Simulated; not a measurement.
Species: Lr84+. Configuration: [Ar] 3d1. Method: Dirac Kohn-Sham, PBE, spin-unpolarised, spherical densities, point nucleus; open shells are shared between the two j in proportion to 2j + 1; computed with a radial shooting solver on a logarithmic mesh with Libxc functionals.

Normalised radial functions P(r) = r R(r) (large component), r in bohr:

r,2p3/2,3p1/2,3d5/2
0.0005426,0.0106,0.1327,0.0000
0.0006734,0.0156,0.1559,0.0000
0.0008358,0.0232,0.1837,0.0001
0.001037,0.0342,0.2174,0.0001
0.001287,0.0504,0.2583,0.0002
0.001585,0.0730,0.3063,0.0004
0.001967,0.1068,0.3674,0.0007
0.002442,0.1556,0.4425,0.0014
0.00303,0.2254,0.5350,0.0025
0.003761,0.3242,0.6485,0.0046
0.00463,0.4563,0.7810,0.0082
0.005747,0.6437,0.9454,0.0148
0.007132,0.8960,1.1378,0.0265
0.008852,1.2268,1.3540,0.0469
0.01099,1.6456,1.5822,0.0818
0.01353,2.1320,1.7903,0.1378
0.01679,2.7060,1.9538,0.2320
0.02083,3.3055,2.0026,0.3812
0.02586,3.8515,1.8574,0.6075
0.03184,4.2237,1.4578,0.9183
0.03951,4.3331,0.7217,1.3485
0.04904,4.0706,-0.3182,1.8720
0.06086,3.4305,-1.5145,2.4255
0.07554,2.5288,-2.5875,2.8876
0.093,1.6137,-3.1909,3.0968
0.1154,0.8293,-3.1497,2.9370
0.1433,0.3317,-2.4781,2.3787
0.1778,0.0973,-1.5209,1.5852
0.2207,0.0194,-0.6995,0.8302
0.2717,0.0026,-0.2388,0.3359
0.3372,0.0002,-0.0517,0.0912
0.4185,0.0000,-0.0067,0.0156

2p3/2: eigenvalue -29838 eV, 0 radial nodes, <r> = 0.0487 bohr, 90 % of the charge inside 0.0791 bohr. 3p1/2: eigenvalue -14304.6 eV, 1 radial node at r = 0.0461 bohr, <r> = 0.109 bohr, 90 % of the charge inside 0.165 bohr. 3d5/2: eigenvalue -11663.8 eV, 0 radial nodes, <r> = 0.113 bohr, 90 % of the charge inside 0.171 bohr.

Time and hardware: the calculation behind this needed 0.07 s of wall time on one thread (processor not recorded).
